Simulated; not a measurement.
Correlation energies of `F/C=C/Br` by basis set

```xyz
6

F     1.119    0.421    1.401
C     0.025    0.251    0.657
C     0.111   -0.232   -0.568
Br   -1.415   -0.474   -1.622
H    -0.889    0.544    1.159
H     1.049   -0.510   -1.027
```

Charge 0, multiplicity 1. Correlated methods include outer-core shells of Br, which these sets cover unevenly. Scalar relativity is left out up to krypton. All single points use the PBE0-D4/def2-TZVP geometry. Frozen core, restricted reference.

| basis | HF (Eh) | MP2 corr. | CCSD corr. | (T) | CCSD(T) total |
| --- | --- | --- | --- | --- | --- |
| def2-SVP | -2748.25817 | -0.67442 | -0.69569 | -0.01916 | -2748.97302 |
| def2-TZVPP | -2748.78935 | -0.84019 | -0.85755 | -0.03327 | -2749.68017 |
| def2-QZVPP | -2748.84652 | -1.20231 | – | – | – |

Wall times of runs on this molecule (6 atoms): PBE0-D4/def2-SVP single point, 1.5 s; PBE0-D4/def2-TZVP vibrational analysis, 92 s. They ran on 2 threads of Arm Neoverse V1. The hosts were shared, so the times are rough. The program was a development build.
